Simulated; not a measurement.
`Sc1cc2sc(-c3cc4sc(-c5cc6sc(S)cc6s5)cc4s3)cc2s1`, relaxed as a singlet with RKS PBE-D4/def2-SVP, starting from the GFN2-xTB geometry. Force threshold 0.03 eV/Å.

Single mean-field runs in def2-SVP are fitted with def2-universal-jkfit.

Start:

```csv
atom,x (Å),y (Å),z (Å)
S1,-2.618,5.789,-7.741
C2,-2.151,4.740,-6.419
C3,-1.800,5.153,-5.167
C4,-1.483,4.057,-4.347
S5,-0.975,3.876,-2.707
C6,-0.927,2.128,-2.889
C7,-0.564,1.309,-1.786
C8,-0.219,1.711,-0.518
C9,0.062,0.621,0.312
S10,0.537,0.439,1.964
C11,0.560,-1.310,1.787
C12,0.922,-2.129,2.892
C13,1.276,-1.727,4.157
C14,1.594,-2.818,4.974
S15,2.102,-3.000,6.618
C16,2.154,-4.740,6.418
S17,2.627,-5.788,7.739
C18,1.804,-5.153,5.165
C19,1.486,-4.056,4.346
S20,0.976,-3.876,2.707
C21,0.216,-1.712,0.518
C22,-0.063,-0.622,-0.312
S23,-0.540,-0.440,-1.964
C24,-1.281,1.727,-4.155
C25,-1.595,2.818,-4.972
S26,-2.106,3.001,-6.617
H27,-2.729,4.819,-8.647
H28,-1.775,6.182,-4.862
H29,-0.176,2.741,-0.214
H30,1.304,-0.697,4.461
H31,2.737,-4.818,8.644
H32,1.780,-6.181,4.859
H33,0.174,-2.743,0.219
H34,-1.311,0.697,-4.462
```

Estimate the energy that the relaxation releases and the steps that it takes.

0.40 eV, in 12 steps; 49 s on 2 threads of AMD EPYC 7R13 on a shared host and a share (18 GiB) of an NVIDIA H100 80GB HBM3. No frequencies were taken in this run, so the end may be a saddle point.

Does the start keep its bonding and symmetry?

By distances, no bond broke or formed. The bond that changes most is S17–H31, from 1.33 to 1.37 Å (atoms count from 1). Point group Ci at the start, Ci at the end, both within 0.05 Å.

Predict the relaxed structure.


Cartesian coordinates in Å:
```
S -2.8753 5.7577 -7.8431
C -2.2952 4.7308 -6.5341
C -1.8613 5.1557 -5.2833
C -1.5837 4.0542 -4.4316
S -0.9946 3.8793 -2.8015
C -1.0337 2.1152 -2.9301
C -0.6355 1.3081 -1.8040
C -0.2618 1.7257 -0.5249
C 0.0602 0.6305 0.3110
S 0.5792 0.4539 1.9637
C 0.6335 -1.3082 1.8044
C 1.0319 -2.1152 2.9305
C 1.4739 -1.6947 4.1856
C 1.7904 -2.7913 5.0261
S 2.3819 -2.9694 6.6545
C 2.2974 -4.7302 6.5337
S 2.8794 -5.7569 7.8418
C 1.8647 -5.1553 5.2826
C 1.5849 -4.0539 4.4313
S 0.9960 -3.8793 2.8012
C 0.2598 -1.7258 0.5253
C -0.0624 -0.6306 -0.3105
S -0.5813 -0.4540 -1.9633
C -1.4766 1.6949 -4.1848
C -1.7917 2.7916 -5.0257
S -2.3832 2.9700 -6.6541
H -1.9173 5.4315 -8.7632
H -1.7445 6.2142 -5.0198
H -0.2355 2.7817 -0.2258
H 1.5705 -0.6362 4.4609
H 1.9202 -5.4348 8.7621
H 1.7504 -6.2140 5.0188
H 0.2337 -2.7817 0.2260
H -1.5744 0.6364 -4.4597
```
Bond lengths: 17 × C–C 1.39 to 1.44 Å; 14 × C–S 1.74 to 1.77 Å; 6 × C–H 1.10 Å; 2 × H–S 1.37 Å.
